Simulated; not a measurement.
All-electron atom: Al III in [Ne] 3s1.

Method: non-relativistic Kohn-Sham, LDA (Slater exchange, Perdew-Wang correlation), spin-polarised, spherical densities, point nucleus; open shells are filled with parallel spins first; computed with a radial shooting solver on a logarithmic mesh with Libxc functionals.

Energy parts (hartree):
part                      energy
total                 -240.40178
kinetic                239.79816
electron-nucleus      -567.01395
Hartree                103.81079
exchange-correlation   -16.99679

Orbitals (lengths in bohr, moments of r in powers of bohr; <r^-3> diverges for s and p1/2; r(90%) holds 90 % of the orbital's charge):
[
 {"orbital": "1s up", "occ.": "1", "eigenvalue (hartree)": "-55.93290", "r(90%)": "0.216", "<1/r>": "12.53", "<r^2>": "0.01969", "<r^-3>": "-"},
 {"orbital": "1s down", "occ.": "1", "eigenvalue (hartree)": "-55.92723", "r(90%)": "0.216", "<1/r>": "12.53", "<r^2>": "0.01969", "<r^-3>": "-"},
 {"orbital": "2s up", "occ.": "1", "eigenvalue (hartree)": "-4.69345", "r(90%)": "0.997", "<1/r>": "2.324", "<r^2>": "0.4757", "<r^-3>": "-"},
 {"orbital": "2s down", "occ.": "1", "eigenvalue (hartree)": "-4.68570", "r(90%)": "0.995", "<1/r>": "2.326", "<r^2>": "0.4739", "<r^-3>": "-"},
 {"orbital": "2p up", "occ.": "3", "eigenvalue (hartree)": "-3.32327", "r(90%)": "1.02", "<1/r>": "2.211", "<r^2>": "0.4619", "<r^-3>": "35.68"},
 {"orbital": "2p down", "occ.": "3", "eigenvalue (hartree)": "-3.31483", "r(90%)": "1.02", "<1/r>": "2.215", "<r^2>": "0.4581", "<r^-3>": "35.78"},
 {"orbital": "3s up", "occ.": "1", "eigenvalue (hartree)": "-0.90182", "r(90%)": "3.25", "<1/r>": "0.6212", "<r^2>": "5.466", "<r^-3>": "-"},
 {"orbital": "3s down", "occ.": "0", "eigenvalue (hartree)": "-0.83009", "r(90%)": "3.32", "<1/r>": "0.6164", "<r^2>": "5.641", "<r^-3>": "-"},
 {"orbital": "3p up", "occ.": "0", "eigenvalue (hartree)": "-0.66042", "r(90%)": "3.77", "<1/r>": "0.5353", "<r^2>": "7.224", "<r^-3>": "2.890"},
 {"orbital": "3p down", "occ.": "0", "eigenvalue (hartree)": "-0.59474", "r(90%)": "3.94", "<1/r>": "0.5191", "<r^2>": "7.785", "<r^-3>": "2.714"},
 {"orbital": "3d up", "occ.": "0", "eigenvalue (hartree)": "-0.36939", "r(90%)": "5.01", "<1/r>": "0.3673", "<r^2>": "12.36", "<r^-3>": "0.1054"},
 {"orbital": "4s up", "occ.": "0", "eigenvalue (hartree)": "-0.32264", "r(90%)": "7.14", "<1/r>": "0.2792", "<r^2>": "27.82", "<r^-3>": "-"},
 {"orbital": "3d down", "occ.": "0", "eigenvalue (hartree)": "-0.32245", "r(90%)": "5.56", "<1/r>": "0.3369", "<r^2>": "15.09", "<r^-3>": "0.08618"},
 {"orbital": "4s down", "occ.": "0", "eigenvalue (hartree)": "-0.30762", "r(90%)": "7.40", "<1/r>": "0.2685", "<r^2>": "29.97", "<r^-3>": "-"},
 {"orbital": "4f up", "occ.": "0", "eigenvalue (hartree)": "-0.14458", "r(90%)": "10.6", "<1/r>": "0.1626", "<r^2>": "57.48", "<r^-3>": "0.007180"},
 {"orbital": "4f down", "occ.": "0", "eigenvalue (hartree)": "-0.13904", "r(90%)": "11.3", "<1/r>": "0.1506", "<r^2>": "65.24", "<r^-3>": "0.005541"}
]

The highest occupied level is 3s up at -24.540 eV. The electron density at the nucleus is 1392 e/bohr^3. The density falls to 0.001 e/bohr^3 at r = 3.36 bohr. Summed over all electrons, <r^2> = 9.214 bohr^2, which gives a Langevin (diamagnetic) susceptibility term of -7.3 x 10^-6 cm^3/mol. The spin density at the nucleus is 4.311 e/bohr^3 (1s 0.062, 2s -0.055, 3s 4.305), a Fermi contact field of 226 T.

Cost: the run behind this took 1.5 s on one thread (processor not recorded).
